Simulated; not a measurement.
`[SiH3][SiH2][SiH2][GeH3]`. Total charge 0; spin multiplicity 1.

| atom | x (Å) | y (Å) | z (Å) |
| --- | --- | --- | --- |
| Si1 | -1.545 | 1.573 | 0.839 |
| Si2 | -1.205 | -0.740 | 0.828 |
| Si3 | 0.225 | -1.315 | -0.928 |
| Ge4 | 2.246 | -0.067 | -0.764 |
| H5 | -2.122 | 2.007 | -0.463 |
| H6 | -2.471 | 1.978 | 1.931 |
| H7 | -0.244 | 2.267 | 1.033 |
| H8 | -2.510 | -1.448 | 0.700 |
| H9 | -0.576 | -1.149 | 2.116 |
| H10 | -0.434 | -1.000 | -2.227 |
| H11 | 0.535 | -2.772 | -0.904 |
| H12 | 1.957 | 1.432 | -0.951 |
| H13 | 3.261 | -0.504 | -1.833 |
| H14 | 2.883 | -0.262 | 0.623 |

Task: List the harmonic frequencies (cm⁻¹, unscaled) at PBE0-D4/def2-TZVP. (Estimate.)

Result: The calculation gave: 25, 68, 74, 110, 118, 307, 334, 347, 401, 429, 435, 470, 515, 548, 645, 678, 688, 741, 805, 873, 882, 884, 908, 925, 939, 941, 2142, 2150, 2151, 2197, 2202, 2208, 2214, 2214, 2225, 2226.

Task: Is this a minimum?

Result: Yes, all 36 modes are real.

Task: Give the ideal-gas thermochemistry at 298.15 K and 1 bar (rigid rotor, harmonic oscillator; point group C1, symmetry number 1).

Result: Zero-point energy 215.4 kJ/mol; H(298) − E = 245.0 kJ/mol; entropy 429.2 J/(mol·K), of which translation 172.7, rotation 124.0, vibration 132.6; G(298) − E = 117.0 kJ/mol. Modes under 100 cm⁻¹ are hindered rotations or soft bends, so the harmonic entropy is rough.

Task: And at 400, 500, 600, 800 and 1000 K?

Result: 
```tsv
T (K)	H − E (kJ/mol)	S (J/mol/K)	G − E (kJ/mol)
400	262.8	480.4	70.6
500	282.8	524.9	20.3
600	304.8	564.9	-34.2
800	353.2	634.4	-154.3
1000	406.3	693.6	-287.3
```

Wall-clock times of runs on this molecule (14 atoms): PBE0-D4/def2-TZVP relaxation, 26 s; PBE0-D4/def2-TZVP vibrational analysis, 2.9 min. They ran on 8 threads of Arm Neoverse V1. The hosts were shared with other jobs. The program was a development build.
